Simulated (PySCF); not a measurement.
**Electric field gradients and quadrupole coupling constants**

Species: C6H9OP.
Atom-mapped SMILES: `[CH:1]#[C:2][P@@H:3](=[O:4])[CH:5]1[CH2:6][CH2:7][CH2:8]1` (hydrogens: H9 on C1; H10 on P3; H11 on C5; H12, H13 on C6; H14, H15 on C7; H16, H17 on C8)

Cartesian coordinates in Å at the GFN2-xTB level; atoms count from 1:
```
atom  x, y, z in Å
C1     3.169   -1.579   -0.004
C2     2.341   -0.784    0.349
P3     1.201    0.471    0.865
O4     1.820    1.729    1.282
C5    -0.012    0.595   -0.492
C6    -0.786   -0.707   -0.727
C7    -1.984   -0.109    0.025
C8    -1.298    1.265    0.020
H9     3.881   -2.290   -0.311
H10    0.501   -0.186    1.875
H11    0.472    1.057   -1.356
H12   -0.988   -0.901   -1.778
H13   -0.338   -1.597   -0.284
H14   -2.113   -0.521    1.024
H15   -2.937   -0.157   -0.497
H16   -1.733    1.965   -0.691
H17   -1.205    1.759    0.988
```

Field gradients from the PBE0/pcSseg-1 density (PySCF, non-relativistic), principal values in atomic units, ordered |Vxx| ≤ |Vyy| ≤ |Vzz|:

| atom | Vxx | Vyy | Vzz |
| --- | --- | --- | --- |
| O4 | -0.3670 | -0.4977 | 0.8647 |

Task: Find the asymmetry η = (Vxx − Vyy)/Vzz and the couplings χ = eQV/h (234.96 MHz × Q in barn × V in au), with Q(17O) = −0.0256 b.

Result: 
| atom | environment | nucleus | η | χzz (MHz) | χxx (MHz) | χyy (MHz) |
| --- | --- | --- | --- | --- | --- | --- |
| O4 | phosphoryl oxygen | 17O | 0.15 | -5.20 | 2.21 | 2.99 |

The tensor is traceless: Vxx + Vyy + Vzz = 0.

Task: What is Vzz at O4 in SI units (1 au = 9.71736 × 10²¹ V/m²)?

Result: 0.8647 au = 8.402 × 10²¹ V/m².

Task: And the gradient at the other heavy atoms, for which no coupling is worked out here?

Result: 
```json
{"atom": "C1", "environment": "terminal alkyne carbon", "Vzz (au)": "-0.365", "η": "0.02"}
{"atom": "C2", "environment": "alkyne carbon", "Vzz (au)": "-0.286", "η": "0.01"}
{"atom": "P3", "environment": "phosphoryl phosphorus", "Vzz (au)": "0.557", "η": "0.90"}
{"atom": "C5", "environment": "sp3 carbon bound to phosphorus", "Vzz (au)": "0.049", "η": "0.95"}
{"atom": "C6", "environment": "four-membered-ring carbon", "Vzz (au)": "0.080", "η": "0.92"}
{"atom": "C7", "environment": "four-membered-ring carbon", "Vzz (au)": "-0.075", "η": "0.55"}
{"atom": "C8", "environment": "four-membered-ring carbon", "Vzz (au)": "0.094", "η": "0.86"}
```

Were the hydrogens deuterons (Q(2H) = 0.00286 b), χzz would run from 126 kHz (H10) to 259 kHz (H9).

Isolated species at its GFN2-xTB geometry (one conformer only). GFN2-xTB bond lengths can be off by several hundredths of an ångström, more for odd bonds, and the gradients follow them. The small basis limits the accuracy of the gradients.

The run behind these numbers computed NMR shieldings as well. Time: 26 s of wall time; peak memory 0.78 GiB. Hardware: one thread, Arm Neoverse V2 (aarch64), on a shared host.
